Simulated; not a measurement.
Input (CCSD(T)/def2-SVPD):

Input:
```yaml
crystal:
  periodic: [false, false, false]
  atoms:
    - {symbol: Li, position_ang: [-0.00000000, -0.00000000, -1.81701305]}
    - {symbol: Cl, position_ang: [0.00000000, 0.00000000, 0.32064936]}
basis:
  gaussian:
    orbitals: def2-SVPD
total_charge: -1
magnetization: {spin_polarized: true, initial_magnetization: 1}
correlation: {method: ccsd_t, electrons: outside_noble_gas}
output: {forces: true}
```

End of the output:

```
second order -4.27075675 eV of doubles, -0.00000000 eV of singles
coupled cluster: 0.09 GiB planned
cycle   1  -4.60376464 eV  change   -2.2e-4 eV  update   3.1e-4
cycle   2  -4.60378668 eV  change   -2.2e-5 eV  update   1.6e-4
cycle   3  -4.60379690 eV  change   -1.0e-5 eV  update   9.3e-5
cycle   4  -4.60377700 eV  change    2.0e-5 eV  update   2.1e-5
cycle   5  -4.60377967 eV  change   -2.7e-6 eV  update   7.5e-6
cycle   6  -4.60378718 eV  change   -7.5e-6 eV  update   1.9e-6
cycle   7  -4.60378762 eV  change   -4.4e-7 eV  update   5.7e-7
perturbative correction -0.10912332 eV, -0.0040102079 hartree
the calculation of the forces begins
Total energy: -12709.93694113 eV, -467.0815674820 hartree
Atom 0 at    -0.000000    -0.000000    -1.817013 Å, force    -0.000000    -0.000000    -0.295053 eV/Å
Atom 1 at     0.000000     0.000000     0.320649 Å, force    -0.000000     0.000000     0.295053 eV/Å
Dipole moment:     0.000000    -0.000000     1.483121 e Å
```
